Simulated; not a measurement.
Trend from Ti+ to Rf+: ionisation energy by Delta-SCF between NIST ground configurations, and size. Calculated with a radial shooting solver on a logarithmic mesh with Libxc functionals: scalar-relativistic Kohn-Sham, PBE, spin-polarised, spherical densities, point nucleus; open shells are filled with parallel spins first (spin-orbit coupling, left out, can overturn this in heavy ions).

\begin{tabular}{lrrrrrr}
species & configuration & IE (eV) & NIST (eV) & kind & outermost & <r> outermost (bohr) \\ \hline
Ti+ & [Ar] 3d2 4s1 & 14.068 & 13.576 & exp. & 4s & 3.13 \\
Zr+ & [Kr] 4d2 5s1 & 13.461 & 13.130 & exp. & 5s & 3.37 \\
Hf+ & [Xe] 4f14 5d1 6s2 & 15.078 & 14.61 & theory & 6s & 3.14 \\
Rf+ & [Rn] 5f14 6d1 7s2 & 13.822 & 14.35 & theory & 7s & 3.04 \\
\end{tabular}

Reference values: NIST Atomic Spectra Database (exp. = measured, semi-emp. = semi-empirical, theory = theoretical value adopted there). Open shells are spherical and high-spin; term and fine-structure splittings are not resolved. Spin-orbit splitting is averaged out at the scalar-relativistic level.

Run times: 8 timed runs behind this took 0.16 to 0.48 s of wall time each (median 0.29 s), on one thread (processor not recorded).
